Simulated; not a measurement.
Isolated molecules relaxed with PBE0-D4/def2-TZVP; ΔE leaves out vibrations. CBS: MP2 limit from def2 TZ/QZ plus the TZ coupled-cluster correction, frozen cores. Functionals use def2-TZVPP. B3LYP here is the variant with VWN-RPA as its local correlation; programs differ in this. HSE06 is defined as in plane-wave codes. For As, Ge outer-core shells are correlated without core-valence functions, which leaves a few kJ/mol of doubt a bond. Scalar relativity is left out up to krypton. One conformer a species, not always the lowest.

Reaction (substitution at a C–Ge bond): `[CH3][Ge]([F])([F])[Cl]` + `O[AsH][SiH3]` → `CO[AsH][SiH3]` + `[F][GeH]([F])[Cl]`

```
             level  ΔE (kJ/mol)  difference from CCSD(T)/CBS
       LDA (SPW92)        100.9                         -8.8
            PBE-D4        102.9                         -6.8
         revPBE-D4        100.7                         -9.0
           BLYP-D4         97.3                        -12.4
         r2SCAN-D4        106.6                         -3.1
            B97M-V        100.8                         -8.9
           PBE0-D4        105.7                         -4.0
          B3LYP-D4        100.1                         -9.6
        r2SCANh-D4        107.3                         -2.4
        r2SCAN0-D4        108.2                         -1.5
          HSE06-D4        105.6                         -4.1
          BHLYP-D4        101.3                         -8.4
      CAM-B3LYP-D4         99.9                         -9.8
           ωB97X-V        101.8                         -7.9
           ωB97M-V        105.6                         -4.1
            B2PLYP        103.5                         -6.2
          PBE-QIDH        108.6                         -1.1
               PBE        102.8                         -6.9
            revPBE        103.0                         -6.7
              BLYP         97.4                        -12.3
            r2SCAN        106.6                         -3.1
              PBE0        105.6                         -4.1
             B3LYP         99.9                         -9.8
           r2SCANh        107.4                         -2.3
           r2SCAN0        108.2                         -1.5
             HSE06        105.5                         -4.2
             BHLYP        100.6                         -9.1
         CAM-B3LYP         99.7                        -10.0
           LC-ωPBE        107.0                         -2.7
RPA@PBE/def2-TZVPP         98.7                        -11.0
       HF/def2-SVP         84.5                        -25.2
      MP2/def2-SVP         93.5                        -16.2
     CCSD/def2-SVP         86.8                        -22.9
     HF/def2-TZVPP         95.8                        -13.9
   CCSD/def2-TZVPP        105.9                         -3.8
     HF/def2-QZVPP         94.8                        -14.9
SCS-MP2/def2-QZVPP        106.6                         -3.1
      HF/CBS(def2)         94.7                        -15.0
     MP2/CBS(def2)        115.2                          5.5
    CCSD/CBS(def2)        109.5                         -0.2
       CCSD(T)/CBS        109.7                            0
```

Q: What do rigid-rotor, harmonic-oscillator terms from PBE0-D4/def2-TZVP frequencies (298.15 K, 1 bar) make of the CCSD(T)/CBS value? (Best estimate.)

A: Computed: ΔZPE = -1.9 kJ/mol, ΔH = +106.3 kJ/mol, ΔS = -2 J/(mol·K), ΔG = +106.8 kJ/mol. Modes under 50 cm⁻¹ make the entropy rough.

Largest T1 diagnostic among the species: 0.012.

Leaving LDA and LC-ωPBE aside and taking each functional with its dispersion term where it has one, the values spread over 11.3 kJ/mol, from BLYP-D4 to PBE-QIDH. In def2-TZVPP, CCSD(T) changes the Hartree–Fock value by +10.4 kJ/mol (the triples alone add +0.2 kJ/mol) and MP2 changes it by +15.9 kJ/mol. From BLYP to BHLYP (50 % exact exchange), in def2-TZVPP and without D4, ΔE moves by +3.3 kJ/mol.

CCSD(T)/CBS has its own doubt, a few kJ/mol and more with outer-core shells, so smaller differences from it don't rank the levels.

Wall-clock times of runs on species here (5 to 11 atoms): BLYP-D4/def2-TZVPP single point (4 runs), 1.9 to 5.5 s each; HSE06-D4/def2-TZVPP single point (2 runs), 3.3 to 5.5 s each; CCSD(T)/def2-SVP single point (4 runs), 2.5 to 20 s each; r2SCANh-D4/def2-TZVPP single point (4 runs), 6 to 41 s each; B97M-V/def2-TZVPP single point (4 runs), 7 to 16 s each; PBE0-D4/def2-TZVP vibrational analysis (4 runs), 49 s to 13 min each. They ran on 2 to 4 threads of Arm Neoverse V1 (where recorded). Some hosts were shared, so the times are rough. The program was a development build.
